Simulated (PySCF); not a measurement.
# Sm(OCH3)2 at several levels of theory

Computed with PySCF 2.14.0 (density fitting, no spin-orbit coupling) at the geometry relaxed with PBE0:

```xyz
11
Sm(OCH3)2 (singlet in the valence; each metal's 4f electrons, 6 of them, lie in its core potential, out of spins and levels)
Sm    0.0000    0.0000   -0.6391
O     1.9532    0.0000    0.3396
C     3.0603    0.0000    1.1500
H     4.0146    0.0000    0.5766
H     3.1095    0.8873    1.8198
H     3.1095   -0.8873    1.8198
O    -1.9532    0.0000    0.3396
C    -3.0603    0.0000    1.1500
H    -4.0146    0.0000    0.5766
H    -3.1095   -0.8873    1.8198
H    -3.1095    0.8873    1.8198
```

```
    level                                                          basis    state  HOMO (eV)  gap (eV)  charge on Sm1 (e)  population of f-type functions on Sm1 (polarisation alone where 4f lies in the core)  dipole about the centre of mass (D)  largest force component (eV/Å)
     PBE0  Sm lcecp-0-SVP with ECP52, O def2-SVP, C def2-SVP, H def2-SVP  singlet          –         –               0.96                                                                                  0.04                                 4.71                            0.01
CAM-B3LYP                                                       the same  singlet          –         –               0.95                                                                                  0.04                                 4.76                            0.19
     BLYP                                                       the same  singlet          –         –               0.79                                                                                  0.04                                 4.40                            0.43
```

In the lcecp rows the 4f levels are missing from HOMO and gap, and the state counts the valence alone.

Charges are Mulliken's, which hang on the basis. The relaxation used the grid (50, 194), these runs (75, 302) or, all-electron (x2c bases, spin-free X2C Hamiltonian), (99, 590).

**Question.** What does PBE0 with Sm lcecp-0-TZVP with ECP52, O def2-TZVP, C def2-TZVP, H def2-TZVP give here?

**Answer.** state singlet, charge on Sm1 (e) 1.21, population of f-type functions on Sm1 (polarisation alone where 4f lies in the core) 0.05, dipole about the centre of mass (D) 5.01, largest force component (eV/Å) 0.46. Time: 34 s on 2 threads of Intel(R) Xeon(R) Platinum 8488C (Sapphire Rapids), on a shared host, from free ions and atoms.

A frequency check found unstable modes (2, the lowest at -24 cm⁻¹), so the relaxed geometry is a saddle point, or these are noise. An lcecp potential fixes the number of 4f electrons, so in runs with it no electron can move into or out of that shell.
